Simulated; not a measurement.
Reactions of AlH6NSeSi, SMILES `[SiH3][NH][AlH][SeH]`.

Program: an electronic-structure code. Geometries: PBE0-D4/def2-TZVP. ΔE: electronic, gas phase. CCSD(T)/CBS adds triple-zeta CCSD(T) − MP2 to the extrapolated MP2 energy (def2 sets, frozen cores). This one scheme is used for every species. For Mg, Se outer-core shells are correlated without core-valence functions, which leaves a few kJ/mol of doubt a bond. Scalar relativity is left out up to krypton. One conformer a species, not always the lowest.

Task: Order these by ΔE at CCSD(T)/CBS, lowest first. (An estimate is asked.)
A. `[SiH3][NH][AlH][SeH]` + `NCBO` → `NCB(O)[SeH]` + `[AlH2][NH][SiH3]`
B. `[SiH3][NH][AlH][SeH]` + `ClBCl` → `ClB(Cl)[SeH]` + `[AlH2][NH][SiH3]`
C. `[SiH3][NH][AlH][SeH]` + trifluoromethane → `FC(F)(F)[SeH]` + `[AlH2][NH][SiH3]`
D. `[SiH3][NH][AlH][SeH]` + `N=C(F)F` → `FC(F)=N[SiH3]` + `[NH2][AlH][SeH]`
E. `[SiH3][NH][AlH][SeH]` + `F[SiH2]P` → `F[SiH2]P[SiH3]` + `[NH2][AlH][SeH]`
F. `[SiH3][NH][AlH][SeH]` + `FCO[SiH3]` → `FCO[SiH2][SeH]` + `[AlH2][NH][SiH3]`
G. `[SiH3][NH][AlH][SeH]` + `[OH][Mg][F]` → `[F][Mg][O][SiH3]` + `[NH2][AlH][SeH]`

Result: G (-66.5 kJ/mol), D (+6.1 kJ/mol), E (+26.8 kJ/mol), F (+53.3 kJ/mol), B (+65.2 kJ/mol), A (+83.5 kJ/mol), C (+195.0 kJ/mol).

Largest T1 diagnostic: 0.013, for `FC(F)=N[SiH3]`.

Wall-clock times of runs on species here (4 to 11 atoms): PBE0-D4/def2-TZVP relaxation (17 runs), 3.8 s to 2.1 min each; PBE0-D4/def2-TZVP vibrational analysis (14 runs), 8 s to 3.6 min each. They ran on 2 to 4 threads of various AMD EPYC, Arm Neoverse and Intel Xeon processors (where recorded). Some hosts were shared, so the times are rough. The program was a development build.
